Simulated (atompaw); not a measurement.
# Pseudopotential generation for cobalt (Co): PAW (atompaw), PBE, scalar-relativistic.

* Element: cobalt (Co)
* Generator: atompaw 4.2.0.5
* Type: PAW
* Functional: PBE
* Relativity: scalar-relativistic
* Frozen core: [Ne]
* Valence charge: 17
* Reference configuration: 3s2 3p6 3d7 4s1.75 4p0.25
* Partial waves: 3s (bound): rc 1.05 bohr; 4s (bound): rc 1.75 bohr; 3p (bound): rc 1.25 bohr; 4p (bound): rc 1.75 bohr; 3d (bound): rc 1.75 bohr; 3d channel at 0.05 Ry: rc 1.75 bohr
* Local potential: bessel scheme, radius 1.65 bohr
* Core correction: smooth core density matched at 1.48 bohr
* Augmentation charge: sinc compensation charge, radius 1.30 bohr; PAW radius 1.75 bohr; waves and projectors: custom rrkj vanderbiltortho

What the tests gave:

```json
{"Cutoffs needed": "55 Ry and 100 Ry (the cutoffs (Ry, on a coarse ladder) from which the occupation-weighted sum of valence levels, in a spherical-Bessel basis at the reference potential, stays within 10 and 1 mRy of its value at 400 Ry)", "Ghost test": "no extra level below or beside the all-electron valence levels (s, p, d, f tested) (spherical-Bessel basis up to 400 Ry, 20 bohr box)", "Lowest eigenvalue of the overlap operator": "0.05 (s channel)", "Overlap eigenvalues printed by atompaw (projector basis)": "0.0345, 0.0781, 0.777, 21, 42.1, 659", "Share of each valence orbital outside the PAW sphere": "3s 1 %, 4s 86 %, 3p 1 %, 4p 96 %, 3d 12 %"}
```

Generation and tests took about 7.3 s on one core of a shared server CPU.
